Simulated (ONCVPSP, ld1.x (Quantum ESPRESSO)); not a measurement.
## Hardness and transferability of assorted potentials

Generated with ld1.x 7.5 (TM, RRKJ, ultrasoft, PAW), atompaw 4.2 or ONCVPSP 4.0.1. The cutoff is in Ry: for ld1.x and atompaw files where the sum of valence levels is converged to 10 mRy in a Bessel basis, for ONCV files where the hardest occupied wave has 1 mHa per electron of residual kinetic energy. The error is the largest all-electron minus pseudo excitation energy over each file’s own test configurations (ionisations up to +4, promotions, holes and added fractions of an electron), all of which were solved. The labels leave out finer settings (local radius, basis sizes, second energies), which also bear on the numbers. Spin-polarised tests are not counted. The rows are a selection from randomly drawn settings: files with unsolved tests, undetermined cutoffs or missed reference levels are left out.

A true bound ghost makes a file unfit for plane-wave use even where its test errors are small: the radial tests pick states by their node count and pass the ghost by.

```csv
element,potential,cutoff (Ry),largest error (meV),bound ghosts
S,"ONCV, revPBE, scalar-relativistic, rc 0.85/0.85/0.75 (spd), local smoothed, core correction yes, reference 2s2 2p6 3s2 3p4, qcut 13.6/13.9/14.1, projectors 2/2/2",187,-697,none
Ge,"ONCV, PBE, scalar-relativistic, rc 1.55/1.55/0.80 (spd), local smoothed, core correction yes, reference 3d10 4s1.75 4p2.25, qcut 3.8/4.9/23.7, projectors 2/2/2",383,-525,"s, p"
Cs,"ONCV, LDA (Perdew-Wang 92), scalar-relativistic, rc 3.00/2.45/2.55 (spd), local smoothed, core correction yes, reference 5s2 5p6 6s1, qcut 3.7/4.4/3.6, projectors 2/2/2",10,-9.1,none
Bi,"ONCV, PBE, fully relativistic, rc 1.30/1.50/1.75 (spd), local smoothed, core correction yes, reference 5s2 5p6 5d10 6s1.5 6p3.5, qcut 11.3/7.6/7.1, projectors 2/2/1",85,-10,s
Po,"ONCV, LDA (Perdew-Zunger), scalar-relativistic, rc 1.55/1.45/1.60 (spd), local smoothed, core correction yes, reference 5s2 5p6 5d10 6s2 6p3, qcut 9.8/7.6/9.5, projectors 3/2/3",63,-245,none
```

Problem. Fill in the row for Ac: ONCV, LDA (Perdew-Wang 92), fully relativistic, rc 3.00/3.35/3.70/3.80 (spdf), local smoothed, core correction yes, reference 6s2 6p6 6d1 7s1.75 7p0.25, qcut 5.1/5/3.6/2.6, projectors 2/3/3/2.

Solution. cutoff 13 Ry, largest error -5.9 meV, bound ghosts: none.

Problem. Fill in the row for Os: TM, PW91, fully relativistic, rc 1.75/2.95/2.10 (spd), local p, core correction no, reference 5d6 6s0 6p0.

Solution. cutoff 35 Ry, largest error -117 meV, bound ghosts: none.

Timing: 7 timed runs behind this took 4.3 to 18 s of wall time each (median 6 s), on one thread (processor not recorded).
